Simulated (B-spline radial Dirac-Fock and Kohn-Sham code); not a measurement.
Magnetic form factor of the 3d shell of Np⁶⁷⁺

System: neptunium as Np⁶⁷⁺, configuration [Ar] 3d8.

The run's input, task.json:

```json
{"items": [{
  "Z": 93,
  "q": 67,
  "cfg": [[1, 0, 2], [2, 0, 2], [2, 1, 6], [3, 0, 2], [3, 1, 6], [3, 2, 8]],
  "A": 237,
  "rrms": 5.7436,
  "do": ["scatter"],
  "s": [0.0, 0.05, 0.1, 0.15, 0.2, 0.25, 0.3, 0.35, 0.4, 0.45, 0.5, 0.6, 0.7, 0.8, 0.9, 1.0, 1.1, 1.2, 1.4, 1.6, 1.8, 2.0, 2.5, 3.0, 3.5, 4.0, 5.0, 6.0],
  "pz": [0, 0.1, 0.2, 0.3, 0.4, 0.5, 0.6, 0.8, 1.0, 1.2, 1.4, 1.6, 1.8, 2.0, 2.5, 3.0, 4.0, 5.0, 7.0, 10.0, 15.0, 20.0, 30.0, 40.0, 60.0, 100.0],
  "hv_scatter": [2000, 5000, 10000, 17479.3, 30000, 50000, 100000, 500000]
}]}
```

Launch: `python xray_run.py task.json out`

These are calculated numbers from a radial B-spline solver; the model is relativistic Hartree-Fock (Dirac-Fock) wave functions, averaged over the configuration. ⟨j_K⟩ is the integral of the 3d radial density with the spherical Bessel function j_K(4πsr), s = sin θ/λ.

```
s (Å⁻¹)    ⟨j0⟩    ⟨j2⟩    ⟨j4⟩
      0  1.0000  0.0000  0.0000
   0.05  0.9996  0.0001  0.0000
    0.1  0.9986  0.0006  0.0000
   0.15  0.9967  0.0013  0.0000
    0.2  0.9942  0.0023  0.0000
   0.25  0.9910  0.0036  0.0000
    0.3  0.9870  0.0052  0.0000
   0.35  0.9824  0.0070  0.0000
    0.4  0.9771  0.0091  0.0000
   0.45  0.9711  0.0115  0.0001
    0.5  0.9644  0.0141  0.0001
    0.6  0.9492  0.0201  0.0002
    0.7  0.9315  0.0270  0.0003
    0.8  0.9114  0.0347  0.0005
    0.9  0.8893  0.0432  0.0008
      1  0.8651  0.0523  0.0012
    1.1  0.8392  0.0619  0.0017
    1.2  0.8117  0.0719  0.0024
    1.4  0.7528  0.0929  0.0043
    1.6  0.6901  0.1142  0.0069
```

Radial moments of the shell: ⟨r²⟩ = 0.01967, ⟨r⁴⟩ = 0.0006516, ⟨r⁶⟩ = 3.266e-05 in powers of bohr.
